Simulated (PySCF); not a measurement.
Atoms are numbered as in `[CH:1]#[C:2][Si@@H:3]1[CH2:4][CH2:5][CH:6]=[C:7]([C:8]#[N:9])[CH2:10]1`; H(Xn) means a hydrogen on atom n. Ha(C4), Ha(C5), Ha(C10) are cis to C2 on the ring; Hb(C4), Hb(C5), Hb(C10) are trans to C2 on the ring.

One computed conformer, relativity neglected, isolated molecule. Coordinates at the GFN2-xTB level; shielding tensors at PBE0/pcSseg-1 (GIAO); PySCF 2.14.

References, each an isolated molecule treated in the same way: ¹³C vs TMS.

Do the ¹³C shifts follow the atomic charges (in e)? Tabulate both.

Results:


| atoms | hybridisation | δ (ppm) | σ para (ppm) | Hirshfeld | IAO | Mulliken | ESP-fitted |
| --- | --- | --- | --- | --- | --- | --- | --- |
| C6 | sp2 | 159.0 | -224 | -0.02 | -0.12 | -0.03 | -0.27 |
| C8 | sp | 125.1 | -195 | +0.07 | +0.14 | +0.16 | +0.35 |
| C7 | sp2 | 118.6 | -190 | +0.01 | -0.05 | -0.33 | -0.02 |
| C1 | sp | 105.0 | -178 | -0.08 | -0.18 | -0.21 | -0.27 |
| C2 | sp | 88.3 | -160 | -0.16 | -0.33 | -0.18 | -0.28 |
| C5 | sp3 | 26.5 | -88 | -0.06 | -0.26 | -0.18 | +0.11 |
| C10 | sp3 | 17.7 | -82 | -0.15 | -0.55 | -0.41 | -0.36 |
| C4 | sp3 | 11.6 | -77 | -0.15 | -0.54 | -0.54 | -0.27 |

Correlation coefficients of δ with charge over these carbons: Hirshfeld +0.69, IAO +0.82, Mulliken +0.71, ESP-fitted +0.21; with the paramagnetic shielding -1.00. With so few points, grouped by hybridisation, these coefficients are fragile. Charge is one influence among several: hybridisation and low-lying excitations act through the paramagnetic term.

Shifts are as computed. Against solution values, carbons near 30 ppm lie about +3 ppm off and those near 130 ppm about +5 ppm. Of 1309 compounds with measured shifts, 239 miss one by over three times the rms of a fit or turn the order of signals round; such compounds aren't used in these exercises.

The PBE0/pcSseg-1 NMR shielding run behind this (19 atoms in its input) took 1.7 min (wall time) on one thread of Arm Neoverse N1, with a peak memory of 1 GiB. The host was shared, so the time is rough.
